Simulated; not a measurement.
Reactions of `CC([SiH3])Br`.

Isolated molecules relaxed with PBE0-D4/def2-TZVP; ΔE leaves out vibrations. CCSD(T)/CBS adds triple-zeta CCSD(T) − MP2 to the extrapolated MP2 energy (def2 sets, frozen cores). This one scheme is used for every species. DFT in def2-TZVPP. B3LYP here is the variant with VWN-RPA as its local correlation; programs differ in this. For Br outer-core shells are correlated without core-valence functions, which leaves a few kJ/mol of doubt a bond. Scalar relativity is left out up to krypton. Each species was taken in one conformer, which may not be the lowest.

```csv
reaction,ωB97M-V (eV),B3LYP-D4 (eV),ωB97X-V (eV),r2SCAN-D4 (eV),CCSD(T)/CBS(def2) (eV)
`CC([SiH3])Br` + H–F → `FC([SiH3])Br` + CH₄,0.51,0.45,0.48,0.44,0.66
`CC([SiH3])Br` + H–F → `CC(F)Br` + SiH₄,0.57,0.53,0.51,0.50,0.73
`CC([SiH3])Br` + `C=C[Si](O)(O)O` → `C=C[Si](O)(O)O[SiH3]` + `CCBr`,-1.15,-1.22,-1.18,-1.16,-1.15
`CC([SiH3])Br` → `[SiH3]CCBr`,-0.01,-0.02,-0.02,-0.03,0.00
`CC([SiH3])Br` → `CC[SiH2]Br`,-1.55,-1.50,-1.53,-1.56,-1.53
`CC([SiH3])Br` + `BS` → `BS[SiH3]` + `CCBr`,-0.59,-0.60,-0.60,-0.62,-0.59
`CC([SiH3])Br` + H₂O → `OC([SiH3])Br` + CH₄,0.38,0.31,0.37,0.30,0.49
```

Largest T1 diagnostic: 0.015, for `BS`.

Wall-clock times of runs on species here: PBE0-D4/def2-TZVP vibrational analysis (13 runs), 0.8 s to 3.7 min each. They ran on 2 to 4 threads of various AMD EPYC, Arm Neoverse and Intel Xeon processors (where recorded). Some shared hosts; development build.
